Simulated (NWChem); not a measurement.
|  | SMILES | formula | geometry optimised at |
|---|---|---|---|
| A | C[NH][Al]([OH])[OH] | CH6AlNO2 | B3LYP/6-31G* (spherical d) |
| B | [Cl][AlH][Cl] | AlHCl2 | PBE-D3(BJ)/def2-SVP |
| C | [Mg]([OH])[O]C | CH4MgO2 | PBE0/def2-SVP |
| D | C#C[Si](F)(F)F | C2HF3Si | PBE0/def2-SVP |

Rank by vertical ionisation energy (ΔSCF), lowest first, as NWChem gives it at Hartree-Fock/6-31+G*. Flexible species stand in one conformer each, which need not be the lowest.

A (7.84 eV), C (8.38 eV), D (10.63 eV), B (11.79 eV)
